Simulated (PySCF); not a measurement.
Isomers of C2H8B2. Level of theory: PySCF, PBE0-D3(BJ)/def2-SVP geometry optimisation, gas phase. One conformer each; no zero-point energy, no entropy. No frequencies were run at this level. Point groups hold within 0.08 Å.

Task: Order them by energy at this level, lowest first, and give relative energies in kcal/mol.
A. `[BH2:1][CH2:2][BH:3][CH3:4]` with H–B1–C2–B3 89° and -88°, B1–C2–B3–C4 -92°
B. `BB(C)C`

Result: A (0.0), B (7.4).

```tsv
SMILES	E (Eh)	E rel (kcal/mol)	dipole (D)	point group	A, B, C (MHz)
BCBC	-130.43372	0.0	0.94	C1	15954, 4319, 4012
BB(C)C	-130.42190	7.4	0.80	near Cs	7471, 7121, 3943
```

Task: How do the relative energies change in single points at PBE0/pcSseg-1 (no added dispersion term) on the same geometries?

Result: 
| SMILES | PBE0-D3(BJ)/def2-SVP (kcal/mol) | PBE0/pcSseg-1 (kcal/mol) | shift |
| --- | --- | --- | --- |
| BCBC | 0.0 | 0.0 | 0.0 |
| BB(C)C | 7.4 | 6.9 | -0.5 |

Each column counts from its own lowest isomer. The order is unchanged; the largest shift is 0.5 kcal/mol.

Task: As an exercise, what shares would exp(−E/RT) give at 2000 K from these electronic energies alone (no entropy, no degeneracies)?

Result: RT = 3.974 kcal/mol: BCBC 86.6 %, BB(C)C 13.4 %.

Wall-clock times with 12 atoms in the input: PBE0/pcSseg-1 NMR shielding (2 runs), 5 to 5.1 s each; PBE0-D3(BJ)/def2-SVP geometry optimisation (2 runs), 8.5 to 10 s each. They ran on one thread (processor not recorded). The times give a sense of scale, and aren't a controlled comparison.
